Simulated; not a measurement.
H4AlSSi, SMILES `[SiH3][Al-][SH]` (excited triplet) (charge -1, multiplicity 3). This triplet is an excited state, 0.99 eV above the relaxed singlet at the level frozen-core SC-NEVPT2@CASSCF(2e,2o)/aug-cc-pVTZ.

Cartesian coordinates (Å):
```xyz
7

Si    -1.2531     0.1370    -0.0721
Al     0.7461    -0.3576    -1.4193
S      2.8011     0.2980    -0.5880
H     -2.4862    -0.3374    -0.7870
H     -1.5656     1.5785     0.2408
H     -1.3724    -0.5042     1.2884
H      3.1301    -0.8143     0.0951
```
Charge -1, spin multiplicity 3.

Give the natural occupations of the active orbitals, the CASSCF energy and the corrected energy for frozen-core SC-NEVPT2@CASSCF(6e,6o)/aug-cc-pVTZ // B3LYP-D3(BJ)/def2-TZVPD.


| Item | Result |
|---|---|
| natural occupations | 1.98, 1.98, 1.00, 1.00, 0.02, 0.02 |
| CASSCF energy | -930.8067 Ha |
| corrected energy | -931.1511 Ha |
